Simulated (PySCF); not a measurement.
A made-up structure of CH3BF2, closed shell:

```json
{"atom": "F1", "x (Å)": "-1.2261", "y (Å)": "1.0500", "z (Å)": "-1.0681"}
{"atom": "B2", "x (Å)": "0.0344", "y (Å)": "-0.3386", "z (Å)": "0.5737"}
{"atom": "C3", "x (Å)": "-0.0487", "y (Å)": "0.4597", "z (Å)": "-0.7718"}
{"atom": "F4", "x (Å)": "1.3301", "y (Å)": "-0.9265", "z (Å)": "0.7957"}
{"atom": "H5", "x (Å)": "0.7545", "y (Å)": "0.5636", "z (Å)": "-1.4557"}
{"atom": "H6", "x (Å)": "-0.7543", "y (Å)": "-1.1754", "z (Å)": "0.5905"}
{"atom": "H7", "x (Å)": "-0.2118", "y (Å)": "0.3493", "z (Å)": "1.4618"}
```

It is relaxed with PBE-D4/def2-SVP and then PBE0-D4/def2-TZVP (PySCF 2.14 with density fitting (its default auxiliary sets; JK sets also for MP2 and CCSD(T))). Atoms count as bonded within 1.22 times the sum of their covalent radii (H–H: 0.88 Å). The end point is not checked to be a true minimum.

(1) Does its bonding change? (Judge from chemistry; the calculation decides.)

Results:

(1) Computed: Yes. Formed: C3–H6; broken: B2–H6.

Where it ends: The first stage lowers the energy by 0.58 eV in 7 steps. It ends as CH₃BF₂ ([F][BH][CH2][F]):
F1  (-1.309, 1.015, -0.566)
B2  (0.389, -0.121, 0.805)
C3  (-0.286, 0.083, -0.594)
F4  (1.379, -0.995, 0.879)
H5  (0.460, 0.404, -1.334)
H6  (-0.691, -0.870, -0.964)
H7  (0.068, 0.461, 1.800)
(Å)

Labels in which every atom is bracketed show which atoms are joined, not bond orders.

For scale, one of the runs: PBE0-D4/def2-TZVP relaxation, 142 basis functions, launched by `OMP_NUM_THREADS=2 python run.py`. The run took 2.4 min on 2 CPU threads of an AMD EPYC 9R45 (shared host), with 1.4 GiB of host memory at its peak.
